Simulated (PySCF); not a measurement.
Computed spin Hamiltonian

C4H3F2O2 (doublet state).
Cartesian coordinates in Å at the GFN2-xTB level; atoms count from 1:
```
atom  x, y, z in Å
O1     2.3222    0.3701   -0.3857
C2     1.0368    0.1879   -0.1160
C3     0.1760    0.8769    0.7284
F4     0.5315    1.9221    1.4733
C5    -1.0707    0.2871    0.6828
C6    -0.9709   -0.7957   -0.3281
F7    -1.7137   -0.5085   -1.4720
O8     0.3777   -0.8566   -0.7068
H9     2.6055   -0.2683   -1.0547
H10   -1.9697    0.5808    1.1761
H11   -1.3195   -1.7931   -0.0233
```

The hyperfine couplings belong to this conformer and change with its torsions.

As a line formula: `OC1=C(F)[CH][C@@H](F)O1` [radical].

The calculation used UKS B3LYP, pcH-1 on C F H O, non-relativistic, mean-field spin-orbit, GIAO in PySCF 2.14.0. The structure is a single GFN2-xTB conformer in the gas phase; no vibrational or solvent corrections. Couplings are sensitive to structure, and on GFN2-xTB geometries they can be far from those on DFT ones. Stability of the SCF solution: not tested.

```
g1, g2, g3        : 2.00163, 2.00274, 2.00387
g_iso             : 2.00275
Form of g         : rhombic: the two nearest values differ by 49 % of g3 − g1
⟨S²⟩              : 0.7642 (exact 0.7500)
α and β electrons : 31, 30
Total energy      : -504.30598 Eh
Basis functions   : 230
```

Isotropic coupling and dipolar principal values T1 to T3, in MHz; ρ(0) is the spin density at the nucleus:

| atom | isotope | a_iso | T1 | T2 | T3 | Mulliken spin population | ρ(0) (bohr⁻³) |
| --- | --- | --- | --- | --- | --- | --- | --- |
| O1 | 17O | -13.4 | -41.7 | 19.7 | 21.9 | 0.08 | 0.0221 |
| C2 | 13C | 45.7 | -48.3 | -47.0 | 95.3 | 0.45 | 0.0407 |
| C3 | 13C | -42.3 | -11.8 | 5.7 | 6.1 | -0.12 | -0.0376 |
| F4 | 19F | -15.6 | -25.6 | 5.2 | 20.4 | 0.00 | -0.0037 |
| C5 | 13C | 45.2 | -44.7 | -43.1 | 87.8 | 0.55 | 0.0402 |
| C6 | 13C | -6.0 | -1.6 | -0.6 | 2.2 | -0.01 | -0.0053 |
| F7 | 19F | 330.8 | -79.6 | -78.0 | 157.6 | 0.03 | 0.0786 |
| O8 | 17O | -7.0 | -20.7 | 9.2 | 11.5 | 0.03 | 0.0116 |
| H9 | 1H | -7.7 | -8.2 | -5.8 | 13.9 | 0.00 | -0.0017 |
| H10 | 1H | -38.0 | -22.2 | -0.3 | 22.5 | -0.02 | -0.0085 |
| H11 | 1H | 44.7 | -2.9 | -1.4 | 4.3 | 0.02 | 0.0100 |

The Mulliken spin populations are largest on C5 (+0.55), C2 (+0.45), C3 (-0.12) and O1 (+0.08). The angles at C5 add up to 359.7°, so it is planar.

The SMILES `OC1=C(F)[CH][C@@H](F)O1` draws the unpaired electron on C5, whose computed spin population is only +0.55.

Under fast tumbling the dipolar parts average out, and these isotropic splittings remain: 1 × 19F (F7, I = 1/2, 2 lines) with 11.80 mT, 1 × 1H (H11, I = 1/2, 2 lines) with 1.60 mT, 1 × 1H (H10, I = 1/2, 2 lines) with 1.36 mT, 1 × 19F (F4, I = 1/2, 2 lines) with 0.56 mT and 1 × 1H (H9, I = 1/2, 2 lines) with 0.27 mT.

The 13C coupling of C2 (45.7 MHz) shows only in satellite lines or after enrichment, since that isotope makes up about 1.07 % of natural carbon.

The 17O coupling of O1 (-13.4 MHz) shows only in satellite lines or after enrichment, since that isotope makes up about 0.038 % of natural oxygen.

β density exceeds α density at some nuclei, such as C3 (-0.0376), H10 (-0.0085) and C6 (-0.0053), spin density in bohr⁻³. In a single determinant that takes different orbitals for the two spins, that is spin polarisation.

The PySCF run behind this (11 atoms in its input) took 29 s of wall time on one thread of Intel Xeon 6975P-C, with a peak memory of 0.89 GiB. The host was shared with other jobs.
